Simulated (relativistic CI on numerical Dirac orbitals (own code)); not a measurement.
Energy levels of Lr XXXI

Method of calculation: Dirac-Coulomb-Breit CI, KLI orbitals optimised for each configuration, model QED, unscaled Slater integrals (own radial code, finite nucleus).

CI space (outside the closed core [Kr] 4d10 4f14): 5s²5p⁶5d⁵, 5s²5p⁶5d⁴5f, 5s²5p⁵5d⁶, 5s²5p⁶5d⁴6s, 5s²5p⁶5d⁴5g, 5s²5p⁵5d⁵5f, 5s5p⁶5d⁶, 5s²5p⁶5d⁴6p, 5s²5p⁶5d³5f6s, 5s²5p⁵5d⁵5g, 5s5p⁶5d⁵5f, 5s²5p⁶5d³6s6p, 5s²5p⁶5d⁴6d, 5s²5p⁶5d⁴7s, 5s²5p⁶5d³6s², 5s²5p⁶5d²5f6s², 5s²5p⁶5d²5g6s², 5s²5p⁵5d³5f6s², 5p⁶5d⁷, 5p⁵5d⁸, 5p⁵5d⁷5f. Double excitations out of closed p, d and f shells are left out; levels of such configurations are missing from the list, as are those of other unlisted configurations, and high levels can miss mixing partners. These lack a partner that the ground configuration has and come out too high: 5s²5p⁵5d⁵5g.

The lowest level is 5s²5p⁶5d⁵ ²D5/2, with 25 % of that term; Hund's rules for 5s²5p⁶5d⁵ give ⁶S with J = 5/2, of which the calculation keeps J, while another term leads.

| No. | Configuration | Term | J | E (eV) | % | Next component (%) | jj configuration (%) |
| --- | --- | --- | --- | --- | --- | --- | --- |
| 1 | 5s²5p⁶5d⁵ | ²D | 5/2 | 0.000 | 25 | 24 ⁴P | 5d5/2 (97) |
| 2 | 5s²5p⁶5d⁵ | ⁶S | 5/2 | 18.386 | 34 | 22 ²F | 5d3/2^3 5d5/2^2 (95) |
| 3 | 5s²5p⁶5d⁵ | ⁴G | 7/2 | 21.832 | 32 | 24 ²F | 5d3/2^3 5d5/2^2 (99) |
| 4 | 5s²5p⁶5d⁵ | ²H | 11/2 | 22.426 | 44 | 31 ⁴G | 5d3/2^3 5d5/2^2 (98) |
| 5 | 5s²5p⁶5d⁵ | ⁴D | 3/2 | 22.433 | 40 | 27 ⁴P | 5d3/2^3 5d5/2^2 (98) |
| 6 | 5s²5p⁶5d⁵ | ²G | 9/2 | 23.830 | 33 | 26 ⁴G | 5d3/2^3 5d5/2^2 (97) |
| 7 | 5s²5p⁶5d⁵ | ²D | 5/2 | 24.989 | 34 | 25 ⁴D | 5d3/2^3 5d5/2^2 (96) |
| 8 | 5s²5p⁶5d⁵ | ⁴P | 1/2 | 26.061 | 38 | 32 ²S | 5d3/2^3 5d5/2^2 (94) |
| 9 | 5s²5p⁶5d⁵ | ²F | 7/2 | 26.162 | 40 | 35 ²G | 5d3/2^3 5d5/2^2 (98) |
| 10 | 5s²5p⁶5d⁵ | ²D | 3/2 | 31.719 | 62 | 20 ⁴F | 5d3/2^3 5d5/2^2 (93) |
| 11 | 5s²5p⁶5d⁵ | ⁶S | 5/2 | 40.122 | 35 | 26 ²D | 5d3/2^2 5d5/2^3 (94) |
| 12 | 5s²5p⁶5d⁵ | ⁴D | 7/2 | 42.584 | 52 | 41 ⁴G | 5d3/2^2 5d5/2^3 (99) |
| 13 | 5s²5p⁶5d⁵ | ⁴G | 11/2 | 42.879 | 50 | 49 ²I | 5d3/2^2 5d5/2^3 (98) |
| 14 | 5s²5p⁶5d⁵ | ⁴G | 9/2 | 43.434 | 62 | 35 ²G | 5d3/2^2 5d5/2^3 (97) |
| 15 | 5s²5p⁶5d⁵ | ²I | 13/2 | 44.588 | 99 | 1 5s²5p⁵5d⁵5f ²I | 5d3/2^2 5d5/2^3 (99) |
| 16 | 5s²5p⁶5d⁵ | ⁴D | 1/2 | 44.626 | 77 | 18 ²S | 5d3/2^2 5d5/2^3 (98) |
| 17 | 5s²5p⁶5d⁵ | ²F | 5/2 | 45.549 | 42 | 31 ⁴D | 5d3/2^2 5d5/2^3 (97) |
| 18 | 5s²5p⁶5d⁵ | ⁴P | 3/2 | 45.682 | 53 | 35 ⁴F | 5d3/2^2 5d5/2^3 (98) |
| 19 | 5s²5p⁶5d⁵ | ²H | 9/2 | 47.565 | 51 | 48 ⁴F | 5d3/2^2 5d5/2^3 (99) |
| 20 | 5s²5p⁶5d⁵ | ²G | 7/2 | 47.879 | 60 | 35 ²F | 5d3/2^2 5d5/2^3 (99) |
| 21 | 5s²5p⁶5d⁵ | ²D | 3/2 | 48.557 | 83 | 14 ⁴D | 5d3/2^2 5d5/2^3 (93) |
| 22 | 5s²5p⁶5d⁵ | ⁴F | 5/2 | 48.655 | 65 | 26 ²D | 5d3/2^2 5d5/2^3 (98) |
| 23 | 5s²5p⁶5d⁵ | ⁴P | 1/2 | 50.613 | 47 | 40 ²P | 5d3/2^2 5d5/2^3 (90) |
| 24 | 5s²5p⁶5d⁵ | ²G | 7/2 | 50.797 | 47 | 32 ²F | 5d3/2^2 5d5/2^3 (97) |
| 25 | 5s²5p⁶5d⁵ | ²G | 9/2 | 53.040 | 79 | 11 ²H | 5d3/2^2 5d5/2^3 (98) |
| 26 | 5s²5p⁶5d⁵ | ²P | 3/2 | 57.173 | 74 | 23 ²D | 5d3/2^2 5d5/2^3 (97) |
| 27 | 5s²5p⁶5d⁵ | ²D | 5/2 | 58.644 | 79 | 10 ⁴D | 5d3/2^2 5d5/2^3 (94) |
| 28 | 5s²5p⁶5d⁵ | ⁴P | 5/2 | 65.295 | 34 | 27 ²F | 5d3/2 5d5/2^4 (96) |
| 29 | 5s²5p⁶5d⁵ | ²F | 7/2 | 67.938 | 29 | 28 ⁴F | 5d3/2 5d5/2^4 (99) |
| 30 | 5s²5p⁶5d⁵ | ²H | 11/2 | 68.580 | 55 | 26 ²I | 5d3/2 5d5/2^4 (99) |
| 31 | 5s²5p⁶5d⁵ | ⁴D | 3/2 | 68.881 | 31 | 29 ²D | 5d3/2 5d5/2^4 (98) |
| 32 | 5s²5p⁶5d⁵ | ²G | 9/2 | 70.403 | 51 | 19 ⁴F | 5d3/2 5d5/2^4 (97) |
| 33 | 5s²5p⁶5d⁵ | ²D | 5/2 | 71.860 | 59 | 23 ²F | 5d3/2 5d5/2^4 (95) |
| 34 | 5s²5p⁶5d⁵ | ²G | 7/2 | 72.645 | 50 | 36 ²F | 5d3/2 5d5/2^4 (98) |
| 35 | 5s²5p⁶5d⁵ | ²P | 1/2 | 74.644 | 46 | 37 ²S | 5d3/2 5d5/2^4 (93) |
| 36 | 5s²5p⁶5d⁵ | ²D | 3/2 | 79.987 | 74 | 15 ²P | 5d3/2 5d5/2^4 (96) |
| 37 | 5s²5p⁶5d⁵ | ²D | 5/2 | 93.091 | 38 | 23 ²F | 5d5/2^5 (97) |
| 38 | 5p⁵5d⁶(3F) | ⁴G° | 11/2 | 156.100 | 41 | 36 ⁶F° | 5p3/2^3 5d5/2^2 (93) |
| 39 | 5p⁵5d⁶(1D) | ²D° | 5/2 | 158.413 | 30 | 26 ⁴P° | 5p3/2^3 5d5/2^2 (95) |
| 40 | 5p⁵5d⁶(3P) | ⁴D° | 7/2 | 158.599 | 36 | 20 ²F° | 5p3/2^3 5d5/2^2 (88) |
| 41 | 5p⁵5d⁶(3F) | ⁴F° | 9/2 | 159.755 | 40 | 22 ²G° | 5p3/2^3 5d5/2^2 (94) |
| 42 | 5p⁵5d⁶(1D) | ²P° | 1/2 | 162.618 | 40 | 21 ²S° | 5p3/2^3 5d5/2^2 (94) |
| 43 | 5d⁴(3P)5f | ⁴G° | 5/2 | 164.102 | 15 | 14 ²F° | 5d3/2^4 5f5/2 (56) |
| 44 | 5p⁵5d⁶(3P) | ⁴D° | 7/2 | 166.297 | 32 | 23 ²F° | 5p3/2^3 5d5/2^2 (87) |
| 45 | 5p⁵5d⁶(1S) | ²P° | 3/2 | 168.065 | 28 | 19 ⁴P° | 5p3/2^3 5d5/2^2 (81) |
| 46 | 5p⁵5d⁶(3P) | ²P° | 3/2 | 169.069 | 25 | 17 ⁴P° | 5p3/2^3 5d5/2^2 (80) |
| 47 | 5d⁴(3P)5f | ⁴G° | 5/2 | 170.509 | 18 | 11 ²F° | 5d3/2^4 5f5/2 (40) |
| 48 | 5p⁵5d⁶(5D) | ⁶F° | 9/2 | 176.504 | 46 | 18 ⁴F° | 5p3/2^3 5d3/2^3 5d5/2^3 (93) |
| 49 | 5d⁴(3P)5f | ⁴G° | 7/2 | 176.546 | 19 | 17 ⁴F° | 5d3/2^4 5f7/2 (68) |
| 50 | 5p⁵5d⁶(5D) | ⁶F° | 11/2 | 176.960 | 42 | 20 ²H° | 5p3/2^3 5d3/2^3 5d5/2^3 (92) |
| 51 | 5p⁵5d⁶(5D) | ⁶D° | 7/2 | 178.315 | 20 | 19 ⁴F° | 5p3/2^3 5d3/2^3 5d5/2^3 (86) |
| 52 | 5p⁵5d⁶(3G) | ⁴H° | 13/2 | 178.435 | 68 | 20 ⁴I° | 5p3/2^3 5d3/2^3 5d5/2^3 (96) |
| 53 | 5p⁵5d⁶(5D) | ⁴P° | 5/2 | 178.800 | 21 | 17 ⁴F° | 5p3/2^3 5d3/2^3 5d5/2^3 (90) |
| 54 | 5p⁵5d⁶(3F) | ²D° | 3/2 | 179.115 | 25 | 22 ⁴F° | 5p3/2^3 5d3/2^3 5d5/2^3 (94) |
| 55 | 5p⁵5d⁶(5D) | ⁶D° | 9/2 | 179.804 | 19 | 18 ⁴H° | 5p3/2^3 5d3/2^3 5d5/2^3 (90) |
| 56 | 5p⁵5d⁶(3G) | ²F° | 7/2 | 180.414 | 34 | 19 ⁴G° | 5p3/2^3 5d3/2^3 5d5/2^3 (94) |
| 57 | 5s²5p⁵5d⁶ | ²F° | 5/2 | 181.574 | 16 | 16 ⁴G° | 5p3/2^3 5d3/2^3 5d5/2^3 (64) |
| 58 | 5p⁵5d⁶(3H) | ⁴I° | 15/2 | 181.885 | 69 | 28 ²K° | 5p3/2^3 5d3/2^3 5d5/2^3 (96) |
| 59 | 5p⁵5d⁶(3D) | ⁴P° | 1/2 | 181.951 | 34 | 22 ⁴D° | 5p3/2^3 5d3/2^3 5d5/2^3 (92) |
| 60 | 5s²5p⁵5d⁶ | ²D° | 3/2 | 182.103 | 22 | 21 ⁴D° | 5p3/2^3 5d3/2^3 5d5/2^3 (89) |
| 61 | 5p⁵5d⁶(3G) | ⁴G° | 11/2 | 182.567 | 31 | 26 ⁴H° | 5p3/2^3 5d3/2^3 5d5/2^3 (89) |
| 62 | 5p⁵5d⁶(3H) | ²G° | 9/2 | 182.672 | 27 | 22 ⁴F° | 5p3/2^3 5d3/2^3 5d5/2^3 (89) |
| 63 | 5p⁵5d⁶(3G) | ⁴H° | 13/2 | 183.140 | 43 | 39 ²I° | 5p3/2^3 5d3/2^3 5d5/2^3 (93) |
| 64 | 5p⁵5d⁶(3F) | ⁴F° | 5/2 | 184.152 | 20 | 10 ²D° | 5p3/2^3 5d3/2^3 5d5/2^3 (60) |
| 65 | 5p⁵5d⁶(3D) | ⁴D° | 7/2 | 184.194 | 31 | 15 ⁴F° | 5p3/2^3 5d3/2^3 5d5/2^3 (77) |
| 66 | 5p⁵5d⁶(1S) | ²P° | 3/2 | 184.331 | 19 | 17 ⁴D° | 5p3/2^3 5d3/2^3 5d5/2^3 (66) |
| 67 | 5d⁴(5D)5f | ⁶H° | 7/2 | 184.816 | 12 | 11 5s²5p⁵5d⁶ ²F° | 5p3/2^3 5d3/2^3 5d5/2^3 (53) |
| 68 | 5p⁵5d⁶(1F) | ²G° | 9/2 | 185.351 | 30 | 23 ⁴G° | 5p3/2^3 5d3/2^3 5d5/2^3 (77) |
| 69 | 5p⁵5d⁶(3P) | ⁴D° | 5/2 | 185.433 | 26 | 16 ⁴P° | 5p3/2^3 5d3/2^3 5d5/2^3 (61) |
| 70 | 5d⁴(3P)5f | ⁴F° | 3/2 | 185.762 | 22 | 11 ⁶G° | 5d3/2^3 5d5/2 5f5/2 (58) |

Energies count from the lowest computed level; ° marks odd parity. Percentages are summed over parent terms; the parents shown are those of the largest component, closed shells are left out there. Filled j subshells are mostly left out of the jj labels.

The mean weight of the leading LS term, summed over parents, in these 70 levels is 41 %, and that of the leading jj configuration (from the same eigenvectors) 89 %, so jj coupling describes them better and the LS labels are nominal.

At this charge energies of transitions that change n are usually good to better than 1 %, and those within a shell (Δn = 0) to a few per cent. Terms inside the open d or f shell come out 10 to 20 % too wide with unscaled integrals.

LS names give the leading component of a level, which can be under half, so a name can repeat, a term be missing and a line seem to break the LS rules.

Run time: the run behind this took 18 s of wall time on one thread of Arm Neoverse V2. The host was shared with other jobs.
